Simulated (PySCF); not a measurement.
Isomers of [C8H12P]+.

All values: PBE0/pcSseg-1 (PySCF) at GFN2-xTB geometries, gas phase, one conformer each.

Question: Rank by the highest IAO charge on any atom, highest value first.
A. `CC#C[P+](C)(C)C#CC`
B. `[CH:1]#[C:2][P@@H+:3]([CH3:4])[C:5]1=[CH:6][CH2:7][CH2:8][CH2:9]1` (charge +1) with C2–P3–C5–C6 -124°, C5–C6–C7–C8 11°, C6–C7–C8–C9 -18°, C7–C8–C9–C5 18°, P3–C5–C9–C8 169°
C. `[CH2:1]=[CH:2][C@H:3]1[CH:4]=[CH:5][P@H+:6]([CH3:7])[CH:8]=[CH:9]1` (charge +1) with C1–C2–C3–C4 118°, C2–C3–C4–C5 91°, C4–C5–P6–C7 140°, C5–P6–C8–C9 -17°, C2–C3–C9–C8 -91°
D. `[CH:1]#[C:2][CH2:3][PH2+:4][C:5]1=[CH:6][CH2:7][CH2:8][CH2:9]1` (charge +1) with C2–C3–P4–C5 180°, C3–P4–C5–C6 120°, C5–C6–C7–C8 -11°, C6–C7–C8–C9 18°, C7–C8–C9–C5 -19°, P4–C5–C9–C8 -169°
E. `[CH2:1]=[CH:2][C:3]1=[C:4]([CH3:5])[P@@H+:6]([CH3:7])[CH:8]=[CH:9]1` (charge +1) with C1–C2–C3–C4 176°

Answer: A (+1.320 e), B (+1.134 e), C (+1.090 e), E (+1.068 e), D (+0.941 e).

Question: Rank by HOMO–LUMO gap, highest first.
A. `[CH2:1]=[CH:2][C:3]1=[C:4]([CH3:5])[P@@H+:6]([CH3:7])[CH:8]=[CH:9]1` (charge +1) with C1–C2–C3–C4 176°
B. `[CH2:1]=[CH:2][C@H:3]1[CH:4]=[CH:5][P@H+:6]([CH3:7])[CH:8]=[CH:9]1` (charge +1) with C1–C2–C3–C4 118°, C2–C3–C4–C5 91°, C4–C5–P6–C7 140°, C5–P6–C8–C9 -17°, C2–C3–C9–C8 -91°
C. `[CH3:1]/[CH:2]=[CH:3]\[PH+:4]1[CH:5]=[CH:6][CH2:7][CH:8]=[CH:9]1` (charge +1) with C2–C3–P4–C5 -74°
D. `[CH3:1][PH2+:2][CH2:3][c:4]1[cH:5][cH:6][cH:7][cH:8][cH:9]1` (charge +1) with C1–P2–C3–C4 180°, P2–C3–C4–C5 90°
E. `CC#C[P+](C#CC)(C)C`

Answer: E (7.25 eV), C (6.80 eV), D (6.44 eV), B (6.02 eV), A (4.21 eV).

Question: Rank by the lowest Hirshfeld charge on any atom, highest value first.
A. `[CH:1]#[C:2][CH2:3][PH2+:4][C:5]1=[CH:6][CH2:7][CH2:8][CH2:9]1` (charge +1) with C2–C3–P4–C5 180°, C3–P4–C5–C6 120°, C5–C6–C7–C8 -11°, C6–C7–C8–C9 18°, C7–C8–C9–C5 -19°, P4–C5–C9–C8 -169°
B. `[CH2:1]=[CH:2][C:3]1=[C:4]([CH3:5])[P@@H+:6]([CH3:7])[CH:8]=[CH:9]1` (charge +1) with C1–C2–C3–C4 176°
C. `[CH3:1]/[CH:2]=[CH:3]\[PH+:4]1[CH:5]=[CH:6][CH2:7][CH:8]=[CH:9]1` (charge +1) with C2–C3–P4–C5 -74°
D. `CC#C[P+](C)(C)C#CC`

Answer: A (-0.062 e), C (-0.100 e), B (-0.112 e), D (-0.133 e).

All values together:

```csv
SMILES,HOMO (eV),LUMO (eV),lowest IAO charge (e),highest IAO charge (e),lowest Hirshfeld charge (e),highest Hirshfeld charge (e)
C#CC[PH2+]C1=CCCC1,-11.73,-5.34,-0.467 (C),+0.941 (P),-0.062 (C),+0.468 (P)
C=C[C@H]1C=C[P@H+](C)C=C1,-11.40,-5.38,-0.643 (C),+1.090 (P),-0.117 (C),+0.463 (P)
CC#C[P+](C)(C)C#CC,-12.00,-4.74,-0.638 (C),+1.320 (P),-0.133 (C),+0.501 (P)
C/C=C\[PH+]1C=CCC=C1,-12.09,-5.29,-0.439 (C),+1.080 (P),-0.100 (C),+0.441 (P)
C#C[P@@H+](C)C1=CCCC1,-11.65,-5.27,-0.636 (C),+1.134 (P),-0.113 (C),+0.486 (P)
C[PH2+]Cc1ccccc1,-10.92,-4.48,-0.645 (C),+0.935 (P),-0.112 (C),+0.482 (P)
C=CC1=C(C)[P@@H+](C)C=C1,-10.84,-6.62,-0.634 (C),+1.068 (P),-0.112 (C),+0.461 (P)
```

Conformers: `[CH:1]#[C:2][CH2:3][PH2+:4][C:5]1=[CH:6][CH2:7][CH2:8][CH2:9]1` (charge +1) with C2–C3–P4–C5 180°, C3–P4–C5–C6 120°, C5–C6–C7–C8 -11°, C6–C7–C8–C9 18°, C7–C8–C9–C5 -19°, P4–C5–C9–C8 -169°; `[CH2:1]=[CH:2][C@H:3]1[CH:4]=[CH:5][P@H+:6]([CH3:7])[CH:8]=[CH:9]1` (charge +1) with C1–C2–C3–C4 118°, C2–C3–C4–C5 91°, C4–C5–P6–C7 140°, C5–P6–C8–C9 -17°, C2–C3–C9–C8 -91°; `[CH3:1]/[CH:2]=[CH:3]\[PH+:4]1[CH:5]=[CH:6][CH2:7][CH:8]=[CH:9]1` (charge +1) with C2–C3–P4–C5 -74°; `[CH:1]#[C:2][P@@H+:3]([CH3:4])[C:5]1=[CH:6][CH2:7][CH2:8][CH2:9]1` (charge +1) with C2–P3–C5–C6 -124°, C5–C6–C7–C8 11°, C6–C7–C8–C9 -18°, C7–C8–C9–C5 18°, P3–C5–C9–C8 169°; `[CH3:1][PH2+:2][CH2:3][c:4]1[cH:5][cH:6][cH:7][cH:8][cH:9]1` (charge +1) with C1–P2–C3–C4 180°, P2–C3–C4–C5 90°; `[CH2:1]=[CH:2][C:3]1=[C:4]([CH3:5])[P@@H+:6]([CH3:7])[CH:8]=[CH:9]1` (charge +1) with C1–C2–C3–C4 176°.

Timing: 7 timed runs behind this (PBE0/pcSseg-1 NMR shielding; inputs of 21 atoms) took 42 s to 2.6 min of wall time each (median 53 s), on one thread of Arm Neoverse V1 or Intel Xeon Platinum 8488C (where recorded). Some hosts were shared with other jobs.
